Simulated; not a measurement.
Al3+, 10 electrons, occupied as [Ne] (the NIST ground configuration). All-electron calculation, scalar-relativistic Kohn-Sham, OLYP, spin-polarised, spherical densities, finite nucleus; Fermi nuclear charge, rms radius 3.061 fm. Program: a radial shooting solver on a logarithmic mesh with Libxc functionals.

Normalised radial functions P(r) = r R(r), r in bohr:

r,2p
0.006377,0.0028
0.007075,0.0034
0.007788,0.0041
0.008642,0.0050
0.009589,0.0061
0.01056,0.0074
0.01171,0.0090
0.01289,0.0108
0.01431,0.0131
0.01587,0.0160
0.01747,0.0191
0.01939,0.0232
0.02151,0.0282
0.02368,0.0337
0.02628,0.0407
0.02892,0.0485
0.03209,0.0585
0.03561,0.0704
0.0392,0.0833
0.04349,0.0998
0.04788,0.1176
0.05312,0.1401
0.05895,0.1663
0.06489,0.1942
0.072,0.2289
0.07989,0.2686
0.08794,0.3100
0.09758,0.3603
0.1074,0.4119
0.1192,0.4734
0.1322,0.5405
0.1456,0.6069
0.1615,0.6829
0.1792,0.7622
0.1973,0.8369
0.2189,0.9175
0.241,0.9898
0.2674,1.0630
0.2967,1.1277
0.3266,1.1770
0.3624,1.2164
0.3989,1.2371
0.4426,1.2408
0.4911,1.2233
0.5406,1.1880
0.5998,1.1296
0.6656,1.0518
0.7326,0.9652
0.8129,0.8589
0.8948,0.7534
0.9929,0.6359
1.102,0.5208
1.213,0.4211
1.346,0.3240
1.493,0.2405
1.644,0.1762
1.824,0.1203
2.007,0.0806
2.228,0.0492

2p: eigenvalue -104.58 eV, 0 radial nodes, <r> = 0.596 bohr, 90 % of the charge inside 1.00 bohr.

Cost: the run behind this needed 0.09 s of wall time on one thread (processor not recorded).
